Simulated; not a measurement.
Results of a calculation; reference values are marked as such.
Cm, 96 electrons, occupied as [Rn] 5f7 6d1 7s2.

Code: a radial shooting solver on a logarithmic mesh with Libxc functionals. Model: Dirac Kohn-Sham, LB94 model potential, spin-unpolarised, spherical densities, finite nucleus; open shells fill j = l - 1/2 first; Fermi nuclear charge, rms radius 5.8153 fm.

Energy parts (hartree):
| part | energy |
|---|---|
| kinetic | 39369.4641 |
| electron-nucleus | -81834.0389 |
| Hartree | 11644.3622 |
(The LB94 potential has no energy functional, so no total or exchange-correlation energy is given.)

Orbitals (lengths in bohr, moments of r in powers of bohr):
| orbital | occ. | eigenvalue (hartree) | <r^4> |
|---|---|---|---|
| 1s1/2 | 2 | -4731.400 | 1.552e-07 |
| 2s1/2 | 2 | -899.2446 | 0.00002055 |
| 2p1/2 | 2 | -870.2097 | 0.00001153 |
| 2p3/2 | 4 | -694.8049 | 0.00002351 |
| 3s1/2 | 2 | -230.5534 | 0.0007290 |
| 3p1/2 | 2 | -216.8983 | 0.0006108 |
| 3p3/2 | 4 | -176.0714 | 0.001023 |
| 3d3/2 | 4 | -154.1191 | 0.0006404 |
| 3d5/2 | 6 | -146.0334 | 0.0007405 |
| 4s1/2 | 2 | -60.42362 | 0.01457 |
| 4p1/2 | 2 | -54.12555 | 0.01461 |
| 4p3/2 | 4 | -43.31536 | 0.02316 |
| 4d3/2 | 4 | -33.18860 | 0.02365 |
| 4d5/2 | 6 | -31.22591 | 0.02677 |
| 4f5/2 | 6 | -17.90977 | 0.02632 |
| 4f7/2 | 8 | -17.37655 | 0.02793 |
| 5s1/2 | 2 | -13.87243 | 0.2462 |
| 5p1/2 | 2 | -11.33073 | 0.2885 |
| 5p3/2 | 4 | -8.59145 | 0.4670 |
| 5d3/2 | 4 | -4.84151 | 0.7491 |
| 5d5/2 | 6 | -4.43527 | 0.8627 |
| 5f5/2 | 6 | -0.44149 | 6.819 |
| 5f7/2 | 1 | -0.38900 | 8.053 |
| 6s1/2 | 2 | -2.22132 | 5.817 |
| 6p1/2 | 2 | -1.46129 | 9.335 |
| 6p3/2 | 4 | -1.00994 | 17.89 |
| 6d3/2 | 1 | -0.22354 | 163.0 |
| 6d5/2 | 0 | -0.19788 | 221.8 |
| 7s1/2 | 2 | -0.28480 | 350.6 |

The highest occupied level is 6d3/2 at -6.083 eV. Summed over all electrons, <r^2> = 90.29 bohr^2, which gives a Langevin (diamagnetic) susceptibility term of -71.5 x 10^-6 cm^3/mol.

Time and hardware: the calculation behind this needed 5.5 s of wall time on one thread (processor not recorded).
